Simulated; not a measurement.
An input meant for cis-Fe(H2O)2(hfac)2 (C₁₀H₆F₁₂FeO₆) (charge 0, septet; atoms displaced at random, 0.03 Å in each coordinate).

```yaml
crystal:
  periodic: [false, false, false]
  atoms:
    - {symbol: Fe, position_ang: [0.153816, -0.047010, 0.319059]}
    - {symbol: O, position_ang: [0.395885, -0.315635, 1.615542]}
    - {symbol: H, position_ang: [0.922186, -0.217788, 1.628207]}
    - {symbol: H, position_ang: [0.355005, -0.869580, 1.851444]}
    - {symbol: O, position_ang: [1.791092, 0.121702, 0.616339]}
    - {symbol: H, position_ang: [1.704569, 0.843972, 0.553743]}
    - {symbol: H, position_ang: [1.872939, 0.058742, 0.102375]}
    - {symbol: O, position_ang: [-1.019815, 0.175838, 0.345388]}
    - {symbol: C, position_ang: [-1.349000, 0.992025, 0.484044]}
    - {symbol: C, position_ang: [-2.639280, 0.807444, 0.461493]}
    - {symbol: F, position_ang: [-2.962346, 0.294838, 0.992175]}
    - {symbol: F, position_ang: [-2.908152, 0.585694, -0.328266]}
    - {symbol: F, position_ang: [-2.614328, 1.523648, 0.574908]}
    - {symbol: C, position_ang: [-1.114324, 1.876422, 0.589953]}
    - {symbol: C, position_ang: [-0.132459, 1.967436, 0.572252]}
    - {symbol: C, position_ang: [0.255026, 2.936634, 0.768834]}
    - {symbol: F, position_ang: [0.738725, 2.736197, 0.134663]}
    - {symbol: F, position_ang: [0.789913, 2.957516, 1.631866]}
    - {symbol: F, position_ang: [-0.316445, 3.627573, 0.963584]}
    - {symbol: O, position_ang: [0.417454, 1.324199, 0.488097]}
    - {symbol: H, position_ang: [-1.350841, 2.127790, 0.751766]}
    - {symbol: O, position_ang: [0.377659, -1.242664, 0.412653]}
    - {symbol: C, position_ang: [0.420351, -2.033367, -0.222178]}
    - {symbol: C, position_ang: [0.497494, -3.066415, 0.074877]}
    - {symbol: F, position_ang: [1.030158, -2.753928, 0.599930]}
    - {symbol: F, position_ang: [0.559030, -3.648250, -0.551283]}
    - {symbol: F, position_ang: [-0.257992, -2.841266, 0.515274]}
    - {symbol: C, position_ang: [0.471831, -1.828753, -1.186268]}
    - {symbol: C, position_ang: [0.460774, -0.921094, -1.295371]}
    - {symbol: C, position_ang: [0.503652, -0.702923, -2.613924]}
    - {symbol: F, position_ang: [1.362441, -0.257414, -2.768962]}
    - {symbol: F, position_ang: [-0.142758, -0.233242, -2.933666]}
    - {symbol: F, position_ang: [0.573503, -1.496876, -3.139377]}
    - {symbol: O, position_ang: [0.418698, -0.164554, -1.061274]}
    - {symbol: H, position_ang: [0.522434, -2.378370, -1.708065]}
basis:
  gaussian: {orbitals: aug-cc-pVDZ, fitting: {mean_field: def2-universal-jkfit}}
magnetization: {spin_polarized: true, initial_magnetization: 6}
hamiltonian: {xc: {name: CAM-B3LYP}, dispersion: d3bjatm}
scf: {omitted_lower_state_checks: [starts]}
output: {forces: true}
```

```sh
$ dft run in.yaml --threads 2 --pin off --events-out ev --progress --plain --max-ram 22528MiB --backend cuda --devices 0, --max-vram 18GiB
```

Shortened log:

```
Functional definition: CAM-B3LYP
2508 factors; integrals over basis functions are off by at most 1.6e-1 eV
2508 factors; integrals over basis functions are off by at most 1.3e-3 eV
mean field evaluation 1: about -89030.4921 eV, gradient 1.9e2 eV
mean field evaluation 2: about -85991.9320 eV, gradient 8.0e2 eV
mean field evaluation 4: about -88952.6332 eV, gradient 2.7e2 eV
mean field evaluation 8: about -89152.3845 eV, gradient 6.8e0 eV
mean field evaluation 16: about -89152.7498 eV, gradient 3.0e-1 eV
mean field evaluation 32: about -89152.7835 eV, gradient 3.3e-3 eV
mean field evaluation 64: about -89152.7835 eV, gradient 9.3e-7 eV
mean field -89152.78349843 eV, -3276.3043636402 hartree, gradient 9.3e-7 eV, S^2 12.014342; 0 other end points of the search recorded, 1 dependent functions left out
reference -89152.78362519 eV, -3276.3043682986 hartree; 127, 121 occupied and 629, 635 virtual orbitals, 2508 factors
Total energy: -89154.17083963 eV, -3276.3553474889 hartree
Atom 0 at     0.153816    -0.047010     0.319059 Å, force    42.100128    28.030690   -13.273669 eV/Å
Atom 1 at     0.395885    -0.315635     1.615542 Å, force  -114.823697    46.057123    22.960404 eV/Å
Atom 2 at     0.922186    -0.217788     1.628207 Å, force   125.010135    25.320729     6.634935 eV/Å
Atom 3 at     0.355005    -0.869580     1.851444 Å, force    -8.543206   -70.629534    32.422513 eV/Å
Atom 4 at     1.791092     0.121702     0.616339 Å, force    -0.224070    -7.487203   134.062712 eV/Å
Atom 5 at     1.704569     0.843972     0.553743 Å, force    -0.500396    28.879595     1.224544 eV/Å
Atom 6 at     1.872939     0.058742     0.102375 Å, force    26.577902   -21.140392  -138.381547 eV/Å
Atom 7 at    -1.019815     0.175838     0.345388 Å, force   -40.608584   -64.842766   -13.013762 eV/Å
Atom 8 at    -1.349000     0.992025     0.484044 Å, force   -29.284938    -5.606272     2.819664 eV/Å
Atom 9 at    -2.639280     0.807444     0.461493 Å, force    55.131373  -125.988387   -48.208593 eV/Å
Atom 10 at    -2.962346     0.294838     0.992175 Å, force   -65.278567  -121.181747   133.131271 eV/Å
Atom 11 at    -2.908152     0.585694    -0.328266 Å, force   -34.515533   -39.383660  -136.507797 eV/Å
Atom 12 at    -2.614328     1.523648     0.574908 Å, force   -14.649022   290.248247    53.414426 eV/Å
Atom 13 at    -1.114324     1.876422     0.589953 Å, force   187.891421  -159.584968  -135.628211 eV/Å
Atom 14 at    -0.132459     1.967436     0.572252 Å, force   -48.637753    44.486212    12.207434 eV/Å
Atom 15 at     0.255026     2.936634     0.768834 Å, force   -39.615915     5.166708    75.867274 eV/Å
Atom 16 at     0.738725     2.736197     0.134663 Å, force   106.158474     4.271520  -139.899662 eV/Å
Atom 17 at     0.789913     2.957516     1.631866 Å, force    40.070278    -3.778813    55.948916 eV/Å
Atom 18 at    -0.316445     3.627573     0.963584 Å, force   -63.821860    75.321605     4.727124 eV/Å
Atom 19 at     0.417454     1.324199     0.488097 Å, force    76.840617   -69.383135    -5.184346 eV/Å
Atom 20 at    -1.350841     2.127790     0.751766 Å, force  -215.038458   232.539186   144.557790 eV/Å
Atom 21 at     0.377659    -1.242664     0.412653 Å, force     6.154556   -41.485346    21.821612 eV/Å
Atom 22 at     0.420351    -2.033367    -0.222178 Å, force    -3.098229    19.715944    -1.031893 eV/Å
Atom 23 at     0.497494    -3.066415     0.074877 Å, force   -39.038787   -23.450727   -45.199613 eV/Å
Atom 24 at     1.030158    -2.753928     0.599930 Å, force   156.554626    36.906760   118.344801 eV/Å
Atom 25 at     0.559030    -3.648250    -0.551283 Å, force    10.693954   -92.760283   -85.335081 eV/Å
Atom 26 at    -0.257992    -2.841266     0.515274 Å, force  -124.269162    -3.477030    52.194194 eV/Å
Atom 27 at     0.471831    -1.828753    -1.186268 Å, force     1.657192   -57.339136   -23.248881 eV/Å
Atom 28 at     0.460774    -0.921094    -1.295371 Å, force     7.128846   -67.132420   -67.417031 eV/Å
Atom 29 at     0.503652    -0.702923    -2.613924 Å, force    36.187776   -32.434116    51.591293 eV/Å
Atom 30 at     1.362441    -0.257414    -2.768962 Å, force    63.896338    34.738285    -3.411368 eV/Å
Atom 31 at    -0.142758    -0.233242    -2.933666 Å, force  -101.796594    73.389264   -37.166847 eV/Å
Atom 32 at     0.573503    -1.496876    -3.139377 Å, force     4.592172   -74.058787   -38.834508 eV/Å
Atom 33 at     0.418698    -0.164554    -1.061274 Å, force    -4.800429   157.790715    29.341996 eV/Å
Atom 34 at     0.522434    -2.378370    -1.708065 Å, force     1.899411   -21.717860   -21.530096 eV/Å
Dipole moment:    -0.512213     0.262724    -0.278795 e Å
Checks for a lower state left out: starts
```

In this input the geometry is squeezed to about two thirds of its size. The calculation finished and met its thresholds. The result belongs to that input, not to the species as meant.

Cost: the calculation behind this (35 atoms in its input) took 48 s (wall time) on one NVIDIA H100 GPU, with 2 threads of AMD EPYC 7R13. The host and GPU were shared with other jobs. The program was a development build.
